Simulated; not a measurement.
Results of a calculation; reference values are marked as such.
Problem. The mean radii <r> (bohr) of the occupied orbitals of an atom or ion are listed with their occupations. Code: a radial shooting solver on a logarithmic mesh with Libxc functionals. Model: non-relativistic Kohn-Sham, TPSS, spin-polarised, spherical densities, point nucleus; meta-GGA in the generalised Kohn-Sham scheme.

| orbital | occ. | <r> |
|---|---|---|
| 1s up | 1 | 0.01542 |
| 1s down | 1 | 0.01542 |
| 2s up | 1 | 0.06423 |
| 2s down | 1 | 0.06423 |
| 2p up | 3 | 0.05412 |
| 2p down | 3 | 0.05412 |
| 3s up | 1 | 0.1556 |
| 3s down | 1 | 0.1556 |
| 3p up | 3 | 0.1471 |
| 3p down | 3 | 0.1471 |
| 3d up | 5 | 0.1269 |
| 3d down | 5 | 0.1268 |
| 4s up | 1 | 0.2951 |
| 4s down | 1 | 0.2952 |
| 4p up | 1 | 0.2893 |

Name the element and its charge. Open shells, if any, are filled with parallel spins first.

Solution. Z = 98, californium, charge +67: Cf67+ in [Ar] 3d10 4s2 4p1. The 1s radius gives Z: for a bare nucleus <r> = 1.5/Z, 0.01531 bohr for Z = 98, and screening makes it slightly larger (0.01542 here). The occupations add up to 31, and the charge is Z minus that.

Time and hardware: the calculation behind this took 0.1 s of wall time on one thread (processor not recorded).
